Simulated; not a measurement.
Program: an electronic-structure code. Geometries: PBE0-D4/def2-TZVP. ΔE: electronic, gas phase. CCSD(T)/CBS adds triple-zeta CCSD(T) − MP2 to the extrapolated MP2 energy (def2 sets, frozen cores). Functionals use def2-TZVPP. B3LYP here is the variant with VWN-RPA as its local correlation; programs differ in this. Scalar relativity is left out up to krypton. One conformer a species, not always the lowest.

`[F][Zn][O][SiH3]` + `CC(C)C(C)S` → `C[CH](S)[Zn][F]` + `CC(C)O[SiH3]`  (formal exchange of groups at a Zn–O bond)

CCSD(T)/CBS gives +27.0 kcal/mol.

**Question.** Another level gave +22.2 kcal/mol. Which?
A. B2PLYP/def2-TZVPP
B. CCSD/def2-TZVPP
C. r2SCAN/def2-TZVPP
D. B3LYP/def2-TZVPP

**Answer.** C. r2SCAN 22.2, CCSD/def2-TZVPP 27.1, B2PLYP 23.9, B3LYP 20.5 kcal/mol.

Largest T1 diagnostic among the species: 0.017.

The D4 term adds +1.2 kcal/mol with B3LYP and +0.7 kcal/mol with PBE0; it sums over pairs of atoms, weighted by their polarisabilities, and B3LYP, whose exchange is more repulsive, gets the larger term. From PBE to PBE0 (25 % exact exchange), in def2-TZVPP and without D4, ΔE moves by +2.9 kcal/mol.

Wall times of runs on species here: CCSD(T)/def2-TZVPP single point (2 runs), 19 s to 17 min each. They ran on 2 to 4 threads of AMD EPYC 7R13 or Arm Neoverse V2, plus one NVIDIA H100 GPU for one of the runs. Shared hosts and GPUs; development build.
